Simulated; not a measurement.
`P[NH][ZnH]` + `O[SiH3]` → `[SiH3]OP` + `[NH2][ZnH]` at 600 K and 1 bar (ligand exchange at a P–N bond).

Calculated with an electronic-structure code (gas phase, PBE0-D4/def2-TZVP geometries, no zero-point term in ΔE). CBS: MP2 limit from def2 TZ/QZ plus the TZ coupled-cluster correction, frozen cores. Scalar relativity is left out up to krypton. Each species was taken in one conformer, which may not be the lowest.

```tsv
species	CCSD(T)/CBS energy (Eh)	H − E (kJ/mol)	S (J/(mol·K))
`P[NH][ZnH]`	-2176.41496	150.5	378.9
`O[SiH3]`	-366.69042	135.7	307.9
`[SiH3]OP`	-708.22479	172.3	394.6
`[NH2][ZnH]`	-1834.88092	113.5	307.4
```

H − E and S are ideal-gas, rigid-rotor, harmonic terms from PBE0-D4/def2-TZVP, for one conformer and one mirror image of each species. 1 Eh = 2625.50 kJ/mol, R = 8.31446 J/(mol·K).

**Question.** By hand: ΔE, ΔH, ΔS and ΔG.

**Answer.** ΔE = (-708.22479) + (-1834.88092) − (-2176.41496) − (-366.69042) = -0.00033 Eh = -0.9 kJ/mol. Δ(H − E) = 172.3 + 113.5 − 150.5 − 135.7 = -0.4, so ΔH = -1.3 kJ/mol. ΔS = 394.6 + 307.4 − 378.9 − 307.9 = 15.2 J/(mol·K). ΔG = -1.3 − 600 × (15.2)/1000 = -10.4 kJ/mol.

**Question.** By hand: the equilibrium constant, and the temperature at which ΔG would vanish if ΔH and ΔS stayed fixed.

**Answer.** log₁₀ K = −ΔG/(RT ln 10) = 0.9. ΔH and −TΔS have one sign here, so there is no such temperature. One of them is within its doubt of zero, so this could turn.

TΔS isn't small against ΔH here. A doubt of 5 kJ/mol in ΔE shifts log₁₀ K by 0.4 here. Other conformers and mirror images would add mixing entropy, several J/(mol·K) or more a flexible species. Modes under 60 cm⁻¹, often nearly free rotors, make the harmonic entropy too high. These are equilibria of isolated gas molecules and say nothing of rates. Largest T1 diagnostic: 0.016 (customary marks: 0.02 for closed shells, 0.045 for open ones).

Wall times of runs on species here (5 to 8 atoms): PBE0-D4/def2-TZVP relaxation (4 runs), 6 to 23 s each; PBE0-D4/def2-TZVP vibrational analysis (4 runs), 22 to 95 s each. They ran on 2 threads of AMD EPYC 7B13 or Arm Neoverse V1 (where recorded). Some hosts were shared, and the program was a development build.
